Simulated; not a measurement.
Values are calculated unless marked as measured or tabulated.
As II, configuration [Ar] 3d10 4s2 4p2 (the NIST ground configuration). Code: a radial shooting solver on a logarithmic mesh with Libxc functionals. Model: Dirac Kohn-Sham, LDA (Slater exchange, Perdew-Wang correlation), spin-unpolarised, spherical densities, finite nucleus; open shells fill j = l - 1/2 first; Fermi nuclear charge, rms radius 4.0968 fm.

Unscreened Slater integrals over Kohn-Sham orbitals (cm^-1). Large and small components are both included. Empty in this configuration: 4p3/2.

\begin{tabular}{lr}
integral & value \\ \hline
F0(4p1/2,4p1/2) & 86980 \\
F0(4p1/2,4s1/2) & 94925 \\
G1(4p1/2,4s1/2) & 62223 \\
F0(4p1/2,3d5/2) & 113730 \\
G3(4p1/2,3d5/2) & 7213.7 \\
F0(4p1/2,3d3/2) & 113790 \\
G1(4p1/2,3d3/2) & 8108.3 \\
F0(4p1/2,4p3/2) & 86245 \\
G2(4p1/2,4p3/2) & 44793 \\
F0(4s1/2,4s1/2) & 105810 \\
F0(4s1/2,3d5/2) & 135120 \\
G2(4s1/2,3d5/2) & 12586 \\
F0(4s1/2,3d3/2) & 135220 \\
G2(4s1/2,3d3/2) & 12414 \\
F0(4s1/2,4p3/2) & 93937 \\
G1(4s1/2,4p3/2) & 60917 \\
F0(3d5/2,3d5/2) & 298170 \\
F2(3d5/2,3d5/2) & 140040 \\
F4(3d5/2,3d5/2) & 87542 \\
F0(3d5/2,3d3/2) & 299200 \\
F2(3d5/2,3d3/2) & 140510 \\
G2(3d5/2,3d3/2) & 140270 \\
G4(3d5/2,3d3/2) & 87690 \\
F0(3d5/2,4p3/2) & 111960 \\
F2(3d5/2,4p3/2) & 21912 \\
G1(3d5/2,4p3/2) & 7809.7 \\
G3(3d5/2,4p3/2) & 6896.2 \\
F0(3d3/2,3d3/2) & 300240 \\
F2(3d3/2,3d3/2) & 140980 \\
F0(3d3/2,4p3/2) & 112020 \\
F2(3d3/2,4p3/2) & 21757 \\
G1(3d3/2,4p3/2) & 7699.4 \\
G3(3d3/2,4p3/2) & 6813.3 \\
F0(4p3/2,4p3/2) & 85532 \\
F2(4p3/2,4p3/2) & 44461 \\
\end{tabular}

The run behind this took 0.15 s of wall time on one thread (processor not recorded).
